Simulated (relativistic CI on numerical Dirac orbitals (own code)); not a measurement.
## Forbidden lines of Ds103+

Calculated at this level of theory: Dirac-Coulomb-Breit CI, separate exchange-only KLI orbitals for each configuration, QED by a radiative potential, unscaled Slater integrals (own radial code, finite nucleus).

Configurations in the expansion (outside the closed core 1s2): 2s2.2p3, 2s.2p4, 2p5, 2s2.2p2.3s, 2s2.2p2.3p, 2s2.2p2.3d, 2p4.3s, 2p4.3p, 2s.2p3.3s, 2p4.3d, 2s2.2p2.4s, 2s.2p3.3p, 2s2.2p2.4p, 2s2.2p.3s2, 2s2.2p2.4d, 2s.2p3.3d. Levels of other configurations are missing.

```csv
λ vac (Å),Lower,Upper,Type,A (s⁻¹),E lower (10³ cm⁻¹),E upper (10³ cm⁻¹)
0.3819,2s2.2p3 2P°_3/2 [1],2s.2p3.3d 2F°_7/2 [61],E2,1.33e+14,0,261869
0.3820,2s2.2p3 2P°_3/2 [1],2s.2p3.3d 4D°_5/2 [60],E2,7.85e+13,0,261797
0.3895,2s2.2p3 2P°_3/2 [1],2s2.2p2.3p 2P°_1/2 [47],E2,9.31e+12,0,256756
0.3901,2s2.2p3 2P°_3/2 [1],2s2.2p2.3p 2D°_5/2 [46],E2,1.35e+13,0,256360
0.3901,2s2.2p3 2P°_3/2 [1],2s2.2p2.3p 4S°_3/2 [45],M1,3.09e+12,0,256331
0.3907,2s2.2p3 2P°_3/2 [1],2s2.2p2.3p 2D°_3/2 [44],E2,1.34e+13,0,255922
0.3907,2s2.2p3 2P°_3/2 [1],2s2.2p2.3p 2F°_7/2 [43],E2,1.61e+13,0,255919
0.3908,2s2.2p3 2P°_3/2 [1],2s2.2p2.3p 2P°_1/2 [42],E2,6.83e+12,0,255904
0.3908,2s2.2p3 2P°_3/2 [1],2s2.2p2.3p 4D°_5/2 [41],E2,2.89e+12,0,255871
0.3908,2s2.2p3 2P°_3/2 [1],2s2.2p2.3p 4D°_5/2 [41],M1,3.14e+12,0,255871
0.4229,2s2.2p3 2P°_3/2 [1],2s2.2p2.4p 2P°_3/2 [32],E2,6.55e+12,0,236481
0.5531,2s2.2p3 4S°_3/2 [2],2s2.2p2.3d 4D_7/2 [64],M2,1.70e+12,81140,261950
0.5532,2s2.2p3 2D°_5/2 [3],2s2.2p2.3d 2G_9/2 [65],M2,1.99e+12,81242,262017
0.5694,2s2.2p3 4S°_3/2 [2],2s2.2p2.3p 2P°_1/2 [47],E2,1.17e+13,81140,256756
0.5698,2s2.2p3 2D°_5/2 [3],2s2.2p2.3p 2P°_1/2 [47],E2,2.05e+13,81242,256756
0.5721,2s2.2p3 4S°_3/2 [2],2s2.2p2.3p 2D°_3/2 [44],E2,3.77e+12,81140,255922
0.5722,2s2.2p3 4S°_3/2 [2],2s2.2p2.3p 2P°_1/2 [42],E2,8.80e+12,81140,255904
0.5723,2s2.2p3 4S°_3/2 [2],2s2.2p2.3p 4D°_5/2 [41],E2,1.01e+13,81140,255871
0.5725,2s2.2p3 2D°_5/2 [3],2s2.2p2.3p 2D°_3/2 [44],E2,8.69e+12,81242,255922
0.5725,2s2.2p3 2D°_5/2 [3],2s2.2p2.3p 2F°_7/2 [43],E2,1.14e+13,81242,255919
0.5732,2s2.2p3 2P°_3/2 [1],2s2.2p2.3p 2P°_3/2 [15],E2,1.59e+13,0,174461
0.5740,2s2.2p3 2P°_1/2 [4],2s2.2p2.3p 2D°_5/2 [46],E2,6.38e+12,82141,256360
0.5740,2s.2p4 4P_5/2 [5],2s.2p3.3p 4D_7/2 [56],E2,1.14e+13,86263,260470
0.5741,2s2.2p3 2P°_1/2 [4],2s2.2p2.3p 4S°_3/2 [45],E2,6.31e+12,82141,256331
0.6590,2s2.2p3 4S°_3/2 [2],2s2.2p2.3p 2P°_3/2 [28],M1,1.99e+12,81140,232878
0.6590,2s2.2p3 4S°_3/2 [2],2s2.2p2.3p 2P°_3/2 [28],E2,2.00e+12,81140,232878
0.6595,2s2.2p3 2D°_5/2 [3],2s2.2p2.3p 2P°_3/2 [28],E2,1.38e+13,81242,232878
0.6631,2s2.2p3 4S°_3/2 [2],2s2.2p2.3p 2F°_5/2 [27],E2,3.58e+12,81140,231941
0.6633,2s2.2p3 4S°_3/2 [2],2s2.2p2.3p 4D°_3/2 [26],E2,1.44e+13,81140,231903
0.6634,2s2.2p3 4S°_3/2 [2],2s2.2p2.3p 4P°_1/2 [25],E2,7.71e+12,81140,231884
0.6634,2s2.2p3 2P°_1/2 [4],2s2.2p2.3p 2P°_3/2 [28],E2,2.88e+12,82141,232878
0.6636,2s2.2p3 2D°_5/2 [3],2s2.2p2.3p 2F°_5/2 [27],M1,1.97e+12,81242,231941
0.6636,2s2.2p3 2D°_5/2 [3],2s2.2p2.3p 2F°_5/2 [27],E2,1.43e+13,81242,231941
0.6637,2s2.2p3 2D°_5/2 [3],2s2.2p2.3p 4D°_3/2 [26],M1,2.72e+12,81242,231903
0.6638,2s2.2p3 2D°_5/2 [3],2s2.2p2.3p 4P°_1/2 [25],E2,5.13e+12,81242,231884
0.6648,2s2.2p3 2P°_3/2 [1],2s2.2p2.3p 2P°_1/2 [9],M1,4.16e+12,0,150424
0.6648,2s2.2p3 2P°_3/2 [1],2s2.2p2.3p 2P°_1/2 [9],E2,2.55e+13,0,150424
0.6676,2s2.2p3 2P°_1/2 [4],2s2.2p2.3p 2F°_5/2 [27],E2,4.98e+12,82141,231941
1.2092,2s2.2p3 4S°_3/2 [2],2s2.2p3 2P°_3/2 [10],M1,8.06e+12,81140,163841
1.2174,2s2.2p3 2P°_3/2 [1],2s2.2p3 2P°_1/2 [4],M1,3.99e+12,0,82141
1.2273,2s2.2p2.3d 2D_5/2 [18],2s2.2p2.3d 4D_7/2 [64],M1,4.65e+12,180470,261950
1.2273,2s2.2p2.3p 2P°_1/2 [9],2s2.2p2.3p 4D°_3/2 [26],M1,3.52e+12,150424,231903
1.2284,2s2.2p2.3p 2P°_3/2 [15],2s2.2p2.3p 4D°_5/2 [41],M1,4.83e+12,174461,255871
1.2309,2s2.2p3 2P°_3/2 [1],2s2.2p3 2D°_5/2 [3],M1,1.29e+12,0,81242
1.2324,2s2.2p3 2P°_3/2 [1],2s2.2p3 4S°_3/2 [2],M1,7.80e+12,0,81140
```

Terms are leading LS components. Brackets give the number of a level in order of energy, since labels repeat. The list gives strong lines, with weight on those to low levels, among the lowest 98 of 331 levels, so that lines to higher ones, which can be the strongest, are missing. Levels whose partners in the same complex of configurations lie outside the list can be far off, and so can their lines. Rates are taken at the computed energies, electric ones in the length gauge.

At this charge energies of transitions that change n are usually good to better than 1 %, and those within a shell (Δn = 0) to a few per cent.

LS names give the leading component of a level, which can be under half, so a name can repeat, a term be missing and a line seem to break the LS rules.

Time and hardware: the calculation behind this took 0.63 s on one thread (processor not recorded).
